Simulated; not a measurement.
Sg I, 106 electrons, occupied as [Rn] 5f13.5 6d4.5 7s1 7p1 (fractional occupations, a model configuration). Method: scalar-relativistic Kohn-Sham, BLYP, spin-polarised, spherical densities, finite nucleus; open shells are filled with parallel spins first (spin-orbit coupling, left out, can overturn this in heavy ions); Fermi nuclear charge, rms radius 5.97 fm (estimated from 0.836 A^(1/3) + 0.57 fm); computed with a radial shooting solver on a logarithmic mesh with Libxc functionals.

Radial electron density D(r) = 4 pi r^2 rho(r):

```
   r/bohr * D(r) (the largest magnitude, 218, reaches the edge; | marks zero)
0.0006567 |       *
0.0007769 |        *
0.0009117 |          *
 0.001078 |            *
 0.001276 |               *
 0.001497 |                 *
 0.001771 |                     *
 0.002078 |                        *
 0.002458 |                           *
 0.002908 |                               *
 0.003413 |                                  *
 0.004037 |                                     *
 0.004738 |                                       *
 0.005604 |                                        *
  0.00663 |                                        *
  0.00778 |                                       *
 0.009203 |                                     *
   0.0108 |                                   *
  0.01278 |                                  *
  0.01511 |                                  *
  0.01774 |                                     *
  0.02098 |                                          *
  0.02462 |                                               *
  0.02912 |                                                    *
  0.03445 |                                                      *
  0.04043 |                                                    *
  0.04782 |                                               *
  0.05612 |                                           *
  0.06639 |                                           *
  0.07853 |                                                *
  0.09216 |                                                     *
    0.109 |                                                    *
    0.129 |                                            *
   0.1513 |                                     *
    0.179 |                                   *
   0.2101 |                                       *
   0.2485 |                                        *
    0.294 |                                *
    0.345 |                      *
   0.4081 |                *
   0.4789 |               *
   0.5665 |               *
   0.6702 |             *
   0.7865 |          *
   0.9303 |       *
    1.092 |     *
    1.291 |   *
    1.528 |  *
    1.793 | *
    2.121 |*
    2.489 |*
    2.944 *
    3.483 *
    4.087 *
    4.835 *
    5.673 *
    6.711 *
    7.939 *
    9.316 *
    11.02 *
    12.93 *
     15.3 *
```

D(r) has 5 maxima, at r = 0.00617, 0.0342, 0.0983, 0.233, 0.536 bohr, and minima at 0.0136, 0.0603, 0.168, 0.456 bohr, inside which lie 1.80, 10.60, 30.23, 63.07 electrons.

Timing: the run behind this needed 0.68 s of wall time on one thread (processor not recorded).
